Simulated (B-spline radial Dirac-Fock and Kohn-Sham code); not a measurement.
**X-ray scattering factor of No⁹⁰⁺**

System: the No⁹⁰⁺ ion, configuration [Ne] 3s2.

Level of theory: configuration-average Dirac-Fock orbitals; a radial atomic solver. f₀ is the Fourier transform of the spherical electron density, S the Waller-Hartree incoherent function, and s = sin θ/λ.

| s (Å⁻¹) | f₀ | S |
| --- | --- | --- |
| 0 | 12.000 | 0.000 |
| 0.09 | 11.997 | 0.005 |
| 0.11 | 11.995 | 0.008 |
| 0.13 | 11.993 | 0.011 |
| 0.16 | 11.990 | 0.016 |
| 0.2 | 11.984 | 0.025 |
| 0.24 | 11.978 | 0.036 |
| 0.3 | 11.965 | 0.057 |
| 0.37 | 11.947 | 0.086 |
| 0.45 | 11.922 | 0.126 |
| 0.55 | 11.884 | 0.187 |
| 0.67 | 11.828 | 0.275 |
| 0.82 | 11.745 | 0.404 |
| 1 | 11.625 | 0.586 |
| 1.22 | 11.451 | 0.839 |
| 1.49 | 11.202 | 1.184 |
| 1.83 | 10.840 | 1.648 |
| 2.23 | 10.366 | 2.198 |
| 2.73 | 9.731 | 2.848 |
| 3.34 | 8.943 | 3.555 |
| 4.08 | 8.033 | 4.310 |
| 4.99 | 7.037 | 5.150 |
| 6.11 | 6.000 | 6.103 |

f₀ starts at the number of electrons, 12. The sum of ⟨r²⟩ over the electrons is 0.05273 bohr².

Values without a named source are computed, but for edge energies of neutral atoms, which are taken from tables.
